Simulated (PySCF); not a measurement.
## How good is the calculation?

Atom-mapped SMILES (the numbers label the heavy atoms): `[O:1]=[N+:2]([O-:3])[c:4]1[cH:5][cH:6][c:7]([F:8])[cH:9][cH:10]1`. Each H is labelled by its parent atom.

The experiment to reproduce: δ ¹³C C7 165.7 ppm (measured; solution, DMSO-d6; Viesser, Ducati, Tormena, Autschbach, PCCP 2018 (ESI)).
δ ¹³C C7 166.5 ppm (measured; solution, CDCl3; Viesser, Ducati, Tormena, Autschbach, PCCP 2018 (ESI)).
δ ¹⁹F F8 -102.7 ppm (measured; G. Saielli, R. Bini, A. Bagno, Computational 19F NMR. 2. Organic compounds, RSC Adv. 2014, ESI (exp. from Berger-Braun-Kalinowski 1994 and Everett 1995)).

[PySCF 2.14.0 with density-fitted response routines: PBE0-D3(BJ)/def2-TZVP structure; shieldings: GIAO B97-2/pcSseg-2; one computed conformer; equivalent nuclei averaged; gas phase; relativity neglected]

**Question.** Set the calculated values beside the experiment.

**Answer.** 
Reference values: measured (solution, DMSO-d6; Viesser, Ducati, Tormena, Autschbach, PCCP 2018 (ESI)).
| atoms | quantity | reference | computed | computed, scaled |
| --- | --- | --- | --- | --- |
| C7 | δ ¹³C | 165.7 | 177.3 | 169.1 |

Reference values: measured (solution, CDCl3; Viesser, Ducati, Tormena, Autschbach, PCCP 2018 (ESI)).
```tsv
atoms	quantity	reference	computed	computed, scaled
C7	δ ¹³C	166.5	177.3	169.1
```

Reference values: measured (G. Saielli, R. Bini, A. Bagno, Computational 19F NMR. 2. Organic compounds, RSC Adv. 2014, ESI (exp. from Berger-Braun-Kalinowski 1994 and Everett 1995)).
```
atoms        quantity  reference  computed  computed, scaled
   F8  δ ¹⁹F vs CFCl3     -102.7    -102.4            -100.9
```

Computed shifts are σ(ref) − σ with the named reference compound (TMS for H and C) calculated as an isolated molecule at the same level. The measured values may be among those fitted. Scaled to experiment by linear calibration (H and C: mostly CDCl3 data, vs TMS): ¹³C: δ = 176.90 − 0.966σ (rms 2.0 ppm, 686 shifts, 2.1 ppm with the 3 outliers that the fit left out); ¹⁹F: δ = 163.32 − 0.949σ +9.6 on sp3 carbon (rms 4.2 ppm, 161 shifts, 5.7 ppm with the 8 outliers that the fit left out vs CFCl3, solution or neat liquid). A few per cent of atoms miss by over 2 rms, more outside the fitted compound classes.

**Question.** How far are the unscaled ¹³C shifts from the references?

**Answer.** Mean signed difference +11.20 ppm, mean absolute 11.20 ppm over 2 comparisons; the largest is +11.6 ppm at C7 (aromatic carbon bearing fluorine).

The B97-2/pcSseg-2 NMR shielding run behind this (14 atoms in its input) needed 32 s (wall time) on 2 threads of AMD EPYC 9R45, with a peak memory of 2.8 GiB. The host was shared with other jobs.
